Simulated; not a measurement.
`CC(C)O[SiH]` → `O[SiH]` + `C=CC`  (alkene loss)

Program: an electronic-structure code. Geometries: PBE0-D4/def2-TZVP. ΔE: electronic, gas phase. CBS: MP2 limit from def2 TZ/QZ plus the TZ coupled-cluster correction, frozen cores. This one scheme is used for every species. DFT in def2-TZVPP. HSE06 is defined as in plane-wave codes. Each species was taken in one conformer, which may not be the lowest.

`CC(C)O[SiH]`:

```xyz
13

C     0.717   -0.517   -1.198
C    -0.254   -0.187   -0.086
C     0.128   -0.824    1.232
O    -0.280    1.229    0.087
Si   -1.648    2.122   -0.128
H     0.408   -0.048   -2.134
H     1.716   -0.155   -0.945
H     0.767   -1.597   -1.354
H    -1.262   -0.526   -0.373
H     1.111   -0.469    1.551
H     0.164   -1.911    1.135
H    -0.598   -0.572    2.008
H    -0.969    3.455    0.204
```

`O[SiH]`:

```xyz
4

O     0.453   -0.573    0.265
Si   -0.356    0.838   -0.053
H     1.088   -0.509    0.984
H    -1.185    0.243   -1.196
```

`C=CC`:

```xyz
9

C     1.263    0.079    0.563
C    -0.036    0.312    0.444
C    -0.906   -0.220   -0.642
H     1.796   -0.538   -0.154
H     1.842    0.496    1.379
H    -0.526    0.937    1.188
H    -1.719   -0.827   -0.232
H    -1.376    0.595   -1.202
H    -0.338   -0.834   -1.343
```

**Question.** Is it downhill or uphill in electronic energy at CCSD(T)/CBS, and by how much? (Best estimate.)

**Answer.** The program gave: Uphill: ΔE = +74.0 kJ/mol.

**Question.** What do these levels give: CAM-B3LYP-D4, r2SCAN, HSE06, SCS-MP2/def2-TZVPP, CCSD/def2-TZVPP, MP2/CBS(def2)? (Estimate.)

**Answer.** The program gave: CAM-B3LYP-D4 81.6, r2SCAN 80.4, HSE06 79.2, SCS-MP2/def2-TZVPP 72.8, CCSD/def2-TZVPP 72.6, MP2/CBS(def2) 79.8 kJ/mol.

Largest T1 diagnostic among the species: 0.016.

From BLYP to BHLYP (50 % exact exchange), in def2-TZVPP and without D4, ΔE moves by +26.8 kJ/mol. At CCSD(T), def2-SVP lies +16.4 kJ/mol from the extrapolated value and def2-TZVPP +0.7 kJ/mol. The D4 term adds +17.6 kJ/mol with B3LYP and +9.8 kJ/mol with PBE0; it sums over pairs of atoms, weighted by their polarisabilities, and B3LYP, whose exchange is more repulsive, gets the larger term.

B3LYP here is the variant with VWN-RPA as its local correlation; programs differ in this.

Wall times of runs on species here (4 to 13 atoms): CCSD(T)/def2-SVP single point (3 runs), 0.2 to 6.5 s each; PBE0-D4/def2-TZVPP single point (3 runs), 0.3 to 3.3 s each; CAM-B3LYP-D4/def2-TZVPP single point (3 runs), 0.4 to 3.8 s each; CCSD(T)/def2-TZVPP single point (3 runs), 1 s to 3.4 min each; PBE0-D4/def2-TZVP relaxation (3 runs), 2.1 to 27 s each; PBE0-D4/def2-TZVP vibrational analysis (3 runs), 6 s to 3.2 min each. They ran on 2 to 4 threads of Arm Neoverse V1 or Arm Neoverse V2 (where recorded). Some hosts were shared with other jobs. The program was a development build.
